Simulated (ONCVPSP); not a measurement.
## Building the ONCV potential for nobelium (No) (PBE, scalar-relativistic).

ONCVPSP 4.0.1 input, shortened (lines: element, Z, core and valence counts, functional; n l f; lmax; l rc ep ncon nbas qcut; lloc lpopt rc5 dvloc0; l nproj debl; icmod fcfact rcfact), PBE, scalar-relativistic:

```
  No 102.00   14    4        4      upf
    1    0    2.00
    2    0    2.00
    2    1    6.00
    3    0    2.00
    3    1    6.00
    3    2   10.00
    4    0    2.00
    4    1    6.00
    4    2   10.00
    4    3   14.00
    5    0    2.00
    5    1    6.00
    5    2   10.00
    5    3   13.00
    6    0    2.00
    6    1    6.00
    6    2    1.00
    7    0    0.50
    2
    0    2.25    0.00    4    7    5.40
    1    2.35    0.00    3    6    6.40
    2    3.90    0.00    4    8    3.20
    4    2    1.65    3.00
    0    2    2.60
    1    2    2.00
    2    2    2.70
    1    0.75    0.00
```

(1) Estimate the cutoffs (Ha) at which the residual kinetic energy of the hardest occupied pseudo-wave falls to 1 and 0.1 mHa per electron.

(2) Does the potential have ghost states?

(3) Tests: 6s2 6p6 6d1 7s2; 6s2 6p6 6d1 7s1; 6s2 6p6 6d1 7s0; 6s2 6p6 6d1.5 7s1.5. Which has the largest error in its energy relative to the reference configuration, and how large is it?

Answers

(1) 10 Ha and 14 Ha.

(2) No bound ghost flagged; no localised positive-energy state flagged.

(3) 6s2 6p6 6d1 7s2, with -37 meV (all-electron minus pseudo) on -14.04 eV.

Run time: the ONCVPSP run behind this took 6.1 s on one thread (processor not recorded).
